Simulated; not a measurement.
Values are calculated unless marked as measured or tabulated.
All-electron atom: Cu2+ in [Ne] 3s2 3p5.75 3d9 4s0.25 (fractional occupations, a model configuration). Code: a radial shooting solver on a logarithmic mesh with Libxc functionals. Model: scalar-relativistic Kohn-Sham, LDA (Slater exchange, Perdew-Wang correlation), spin-polarised, spherical densities, point nucleus; open shells are filled with parallel spins first.

Normalised radial functions P(r) = r R(r), r in bohr:

| r | 3s up |
|---|---|
| 0.001987 | 0.0738 |
| 0.002588 | 0.0938 |
| 0.003369 | 0.1186 |
| 0.004387 | 0.1488 |
| 0.005713 | 0.1850 |
| 0.007439 | 0.2270 |
| 0.009687 | 0.2737 |
| 0.01271 | 0.3238 |
| 0.01656 | 0.3687 |
| 0.02156 | 0.4004 |
| 0.02807 | 0.4051 |
| 0.03655 | 0.3646 |
| 0.0476 | 0.2599 |
| 0.06198 | 0.0783 |
| 0.08135 | -0.1816 |
| 0.1059 | -0.4590 |
| 0.1379 | -0.6690 |
| 0.1796 | -0.6882 |
| 0.2339 | -0.4180 |
| 0.3045 | 0.1296 |
| 0.3965 | 0.7758 |
| 0.5205 | 1.2431 |
| 0.6777 | 1.2963 |
| 0.8825 | 0.9966 |
| 1.149 | 0.5736 |
| 1.496 | 0.2413 |
| 1.948 | 0.0701 |
| 2.537 | 0.0128 |
| 3.33 | 0.0012 |
| 4.336 | 0.0001 |
| 5.646 | 0.0000 |
| 7.352 | 0.0000 |

3s up: eigenvalue -142.66 eV, 2 radial nodes at r = 0.0677, 0.288 bohr, <r> = 0.710 bohr, 90 % of the charge inside 1.06 bohr.

Time and hardware: the run behind this took 0.22 s on one thread (processor not recorded).
